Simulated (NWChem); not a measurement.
Molecule: C$_{2}$H$_{10}$BN; SMILES of its parts B.CNC

```xyz
14

B      0.1071     1.5773     0.0000
H     -0.3755     2.0582    -1.0280
H      1.3417     1.5740     0.0000
H     -0.3755     2.0582     1.0280
C      0.1042    -0.7018    -1.2262
N     -0.3374    -0.0008     0.0000
C      0.1042    -0.7018     1.2262
H     -0.2366    -1.7578    -1.2359
H      1.2090    -0.6646    -1.2648
H     -0.2902    -0.1614    -2.1050
H     -1.3682     0.0167     0.0000
H     -0.2366    -1.7578     1.2359
H      1.2090    -0.6646     1.2648
H     -0.2902    -0.1614     2.1050
```
Atoms are numbered in this order, from 1.

All runs: NWChem. Pople sets run with spherical d functions. STO-3G and 3-21G are far too small for this property and stand as cheap habits. The geometry was optimised at PBE-D3(BJ)/def2-SVP. No frequency run checked for a minimum. Field at 589 nm.

```csv
level,isotropic polarisability (bohr³),anisotropy (bohr³)
B3LYP/STO-3G,22.6,2.5
B3LYP/6-31G*,45.6,6.0
B3LYP/def2-SVP,(withheld),(withheld)
```

Problem. Some entries are withheld; supply them.

Solution. 
- B3LYP/def2-SVP, isotropic polarisability (bohr³): 48.4
- B3LYP/def2-SVP, anisotropy (bohr³): 6.4
